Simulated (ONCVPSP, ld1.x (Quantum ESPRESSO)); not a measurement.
# Pseudopotentials across the periodic table

Generated with ld1.x 7.5 (TM, RRKJ, ultrasoft, PAW), atompaw 4.2 or ONCVPSP 4.0.1. The cutoff is in Ry: for ld1.x and atompaw files where the sum of valence levels is converged to 10 mRy in a Bessel basis, for ONCV files where the hardest occupied wave has 1 mHa per electron of residual kinetic energy. The error is the largest all-electron minus pseudo excitation energy over each file’s own test configurations (ionisations up to +4, promotions, holes and added fractions of an electron), all of which were solved. The labels leave out finer settings (local radius, basis sizes, second energies), which also bear on the numbers. Spin-polarised tests are not counted. The rows are a selection from randomly drawn settings: files with unsolved tests, undetermined cutoffs or missed reference levels are left out.

A true bound ghost makes a file unfit for plane-wave use even where its test errors are small: the radial tests pick states by their node count and pass the ghost by.

| element | potential | cutoff (Ry) | largest error (meV) | bound ghosts |
| --- | --- | --- | --- | --- |
| Ag | PAW, PBEsol, scalar-relativistic, rc 1.80/2.00/1.10 (spd), local smoothed, core correction yes, reference 4s2 4p6 4d9 5s2 5p0 | 90 | -18 | none |
| In | TM semilocal, PBE, scalar-relativistic, rc 1.80/2.90/1.55 (spd), local s, core correction no, reference 4d10 5s2 5p1 | 80 | +71 | none |
| Sn | ONCV, Wu-Cohen, scalar-relativistic, rc 1.95/2.70/1.20 (spd), local smoothed, core correction yes, reference 4d10 5s2 5p2, qcut 2.7/3.6/15.2, projectors 2/2/2 | 91 | -56 | s, p |
| Ba | ONCV, LDA (Perdew-Wang 92), scalar-relativistic, rc 3.00/2.95/3.25 (spd), local smoothed, core correction yes, reference 5s2 5p6 6s1 6p1, qcut 3.4/5.8/3.3, projectors 2/3/2 | 9 | -2.9 | none |
| Gd | ONCV, PBEsol, scalar-relativistic, rc 2.15/1.90/2.65/1.35 (spdf), local smoothed, core correction yes, reference 4f7 5s2 5p6 5d1 6s1, qcut 6.3/7/7.2/11.1, projectors 2/2/1/1 | 119 | -8.7 | s |
| Os | ONCV, PBE, scalar-relativistic, rc 1.55/2.00/2.40 (spd), local smoothed, core correction yes, reference 5s2 5p6 5d6 6s2, qcut 8.7/6.7/6.7, projectors 3/2/1 | 53 | -39 | none |
| Po | ONCV, PBE, scalar-relativistic, rc 1.85/1.80/1.70 (spd), local smoothed, core correction yes, reference 5d10 6s1.75 6p4.25, qcut 3.1/3.7/10.5, projectors 2/2/2 | 72 | -20 | s |
| Cf | ONCV, LDA (Perdew-Zunger), scalar-relativistic, rc 1.45/1.85/1.50/1.05 (spdf), local smoothed, core correction yes, reference 5f9 6s2 6p6, qcut 3.9/4.3/6.6/9.8, projectors 2/2/2/3 | 550 | -64 | s, p, d |

(1) Fill in the row for Ce: ONCV, PBE, scalar-relativistic, rc 2.85/2.00/2.50/1.55 (spdf), local smoothed, core correction yes, reference 4f1 5s2 5p6 5d1 6s2, qcut 5/4.6/3.9/9.6, projectors 2/2/3/2.

Results:

(1) cutoff 88 Ry, largest error -69 meV, bound ghosts: s.

Run times: 9 timed runs behind this took 2.3 to 8 s of wall time each (median 5.1 s), on one thread (processor not recorded).
